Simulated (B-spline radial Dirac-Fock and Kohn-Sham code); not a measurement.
**Satellites and hypersatellites of the K lines of Fm⁷⁰⁺**

System: the Fm⁷⁰⁺ ion, 1s2 2s2 2p6 3s2 3p6 3d10 4s2.

Input file task.json (cfg lists n, l and occupation; rrms is the nuclear radius in fm):

```json
{"items": [{
  "Z": 100,
  "q": 70,
  "cfg": [[1, 0, 2], [2, 0, 2], [2, 1, 6], [3, 0, 2], [3, 1, 6], [3, 2, 10], [4, 0, 2]],
  "A": 257,
  "rrms": 5.8852,
  "do": ["binding", "quiet", "double"]
}]}
```

Launch: `python xray_run.py task.json out`

Calculated with a radial finite-basis atomic code, using Dirac-Fock energy differences between relaxed states, corrected for Breit and QED terms. Each two-hole energy is an average over J within one jj subconfiguration, not an observable level; in light atoms, where LS coupling holds, the j-resolved values are not observed lines, and for a K spectator the Kα1 hypersatellite is nearly forbidden. Correlation and solid-state effects are left out.

Lines without a spectator: Kα2 (K-L2) 115369.6 eV, Kα1 (K-L3) 121176.4 eV, Kβ3 (K-M2) 135498.6 eV, Kβ1 (K-M3) 136940.8 eV. Shifts in eV with one spectator hole (a dash: not computed, or left out as unreliable):

| spectator hole | Kα2 | Kα1 | Kβ3 | Kβ1 |
| --- | --- | --- | --- | --- |
| K (1s) | +1641.8 | +1896.6 | +2173.8 | +2238.5 |
| L2 (2p1/2) | +247.6 | +374.7 | – | +621.2 |
| L3 (2p3/2) | +119.9 | +157.3 | +349.2 | – |
| M2 (3p1/2) | – | +71.9 | +119.6 | +144.4 |
| M3 (3p3/2) | +24.48 | – | +79.7 | +87.4 |
| M4 (3d3/2) | +8.32 | +7.99 | – | – |
| M5 (3d5/2) | +1.33 | +9.43 | – | – |
